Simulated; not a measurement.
Effect of the nuclear size on the lawrencium ion Lr2+, [Rn] 5f14 7s1. Method: Dirac Kohn-Sham, PBE, spin-unpolarised, spherical densities, finite nucleus; Fermi nuclear charge, rms radius 5.95 fm; computed with a radial shooting solver on a logarithmic mesh with Libxc functionals. The rms radius is varied about that value; shifts are against it.

rms radius (fm)  total energy shift (eV)  density at nucleus (e/bohr^3)  1s1/2 shift (meV)  2s1/2 shift (meV)  5p1/2 shift (meV)  6s1/2 shift (meV)  6p1/2 shift (meV)  7s1/2 shift (meV)  7p1/2 (empty) shift (meV)
4.8523                              -372                      1.832e+07            -138000             -26400              -54.6              -98.0              -5.61              -11.1                      0.622
5.3994                              -188                      1.691e+07             -70100             -13400              -27.7              -49.6              -2.85              -5.64                      0.314
5.9465                                 0                      1.574e+07              0.000              0.000              0.000              0.000              0.000              0.000                      0.000
6.3806                               153                      1.493e+07              56800              10800               22.6               40.2               2.33               4.57                     -0.252
6.9871                               371                      1.395e+07             138000              26300               55.0               97.4               5.68               11.1                     -0.609

Slopes of the eigenvalues against <r^2> in GHz/fm^2, as finite differences over the two radii next to the reference (eigenvalue slopes, not the field-shift constants of lines): 1s1/2 2650000, 2s1/2 507000, 5p1/2 1050, 6s1/2 1880, 6p1/2 108, 7s1/2 214, 7p1/2 (empty) -11.8.

Time and hardware: 5 timed runs behind this took 0.28 to 0.29 s of wall time each (median 0.29 s), on one thread (processor not recorded).
